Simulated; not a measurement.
A set of 12 reactions (ligand exchange), with CCSD(T)/CBS values in kJ/mol:

| reaction | ΔE |
| --- | --- |
| `C=N[SiH2]S` + `BO` → `BO[SiH2]S` + `C=N` | -50.6 |
| `N=C(O)[NH][AlH2]` + `N=CO` → `N=C[O][AlH2]` + `N=C(N)O` | -10.5 |
| `BC(Cl)CC` + `C=CCN[SiH3]` → `BN([SiH3])CC=C` + `CCCCl` | -134.6 |
| `Cl[SiH2][GeH2][Cl]` + CH₃NH₂ → `C[NH][GeH2][Cl]` + `[SiH3]Cl` | -9.8 |
| `CO[SiH](F)O[SiH2]F` + `C[SiH2]O` → `C[SiH2]O[SiH2]F` + `CO[SiH](O)F` | -5.2 |
| `[SiH3]C=C([SiH3])[SiH3]` + `C=C=C(N)F` → `C=C=C(F)N[SiH3]` + `C=C([SiH3])[SiH3]` | -62.9 |
| `[SiH3][GeH2][GaH2]` + `[NH2][In]([OH])[SH]` → `[NH2][In]([SH])[O][SiH3]` + `[GaH2][GeH3]` | -80.4 |
| `C[C](C)(C)[In]([F])[Cl]` + H–F → `[F][In]([F])[Cl]` + `CC(C)C` | -41.0 |
| `[MgH][O][SiH3]` + H₂S → `[MgH][SH]` + `O[SiH3]` | 30.1 |
| `N[Si@@H](F)S[Si@@H](N)F` + NH₃ → `N[SiH](N)F` + `N[SiH](F)S` | -0.4 |
| `BOC[SiH2]C` + NH₃ → `C[SiH2]N` + `BOC` | -59.9 |
| `NC(=O)N[SiH3]` + `O[SiH](F)[SeH]` → `F[SiH]([SeH])O[SiH3]` + `NC(N)=O` | -47.3 |

Isolated molecules relaxed with PBE0-D4/def2-TZVP; ΔE leaves out vibrations. CCSD(T)/CBS adds triple-zeta CCSD(T) − MP2 to the extrapolated MP2 energy (def2 sets, frozen cores). This one scheme is used for every species. DFT in def2-TZVPP. B3LYP here is the variant with VWN-RPA as its local correlation; programs differ in this. def2 core potentials past Kr. For Ga, Ge, In, Mg, Se outer-core shells are correlated without core-valence functions, which leaves a few kJ/mol of doubt a bond. Scalar relativity is left out up to krypton. Each species was taken in one conformer, which may not be the lowest. Close contacts that the SMILES don't draw, and that count in the energies: Cl···B 2.13 Å in `BC(Cl)CC`.

Question: Give the mean, mean absolute and largest difference (level minus CCSD(T)/CBS, kJ/mol) for: PBE-D4, r2SCAN-D4, ωB97X-V, ωB97M-V, r2SCAN, B3LYP, HF/def2-TZVPP, MP2/def2-TZVPP, SCS-MP2/def2-TZVPP, HF/def2-QZVPP, MP2/def2-QZVPP, SCS-MP2/def2-QZVPP, HF/CBS(def2), MP2/CBS(def2). (Best estimate.)

Answer: The calculation gave: 
```
             level   mean  mean absolute  largest
            PBE-D4    6.8            9.7     23.8
         r2SCAN-D4    0.6            4.4    -14.9
           ωB97X-V   -2.5            2.9    -23.1
           ωB97M-V   -1.6            2.7    -15.8
            r2SCAN    0.0            4.7    -17.7
             B3LYP   -4.1            5.4    -26.7
     HF/def2-TZVPP  -15.7           15.7    -54.5
    MP2/def2-TZVPP   -0.8            2.9     -8.9
SCS-MP2/def2-TZVPP   -4.0            4.3    -10.8
     HF/def2-QZVPP  -16.4           16.4    -57.7
    MP2/def2-QZVPP   -0.3            2.7      8.8
SCS-MP2/def2-QZVPP   -3.7            4.3    -10.7
      HF/CBS(def2)  -16.5           16.5    -58.1
     MP2/CBS(def2)    0.4            2.8     11.4
```

The largest T1 diagnostic in the set is 0.016, for `[F][In]([F])[Cl]` (customary mark 0.02).

CCSD(T)/CBS is a level of theory with its own doubt, and the functionals carry their triple-zeta basis error, so these figures describe this set and don't rank the functionals.

Wall times of runs on species here (2 to 16 atoms): PBE-D4/def2-TZVPP single point (47 runs), 0.2 to 17 s each on 2 to 4 threads, plus one NVIDIA H100 GPU for 4 of the runs; r2SCAN-D4/def2-TZVPP single point (47 runs), 0.45 to 23 s each on 2 to 4 threads, plus one NVIDIA H100 GPU for 4 of the runs; wB97X-V/def2-TZVPP single point (47 runs), 0.4 to 33 s each on 2 to 4 threads, plus one NVIDIA H100 GPU for 4 of the runs; MP2/def2-QZVPP single point (38 runs), 4.3 to 49 s each on 2 to 4 threads, plus one NVIDIA H100 GPU for 6 of the runs; PBE0-D4/def2-TZVP relaxation (47 runs), 0.6 s to 4 min each on 2 to 4 threads, plus one NVIDIA H100 GPU for 6 of the runs; PBE0-D4/def2-TZVP vibrational analysis (39 runs), 1.2 s to 4.7 min each on 2 to 4 threads, plus one NVIDIA H100 GPU for 3 of the runs. They ran on various AMD EPYC, Arm Neoverse and Intel Xeon processors (where recorded). Some hosts and some GPUs were shared, so the times are rough. The program was a development build.
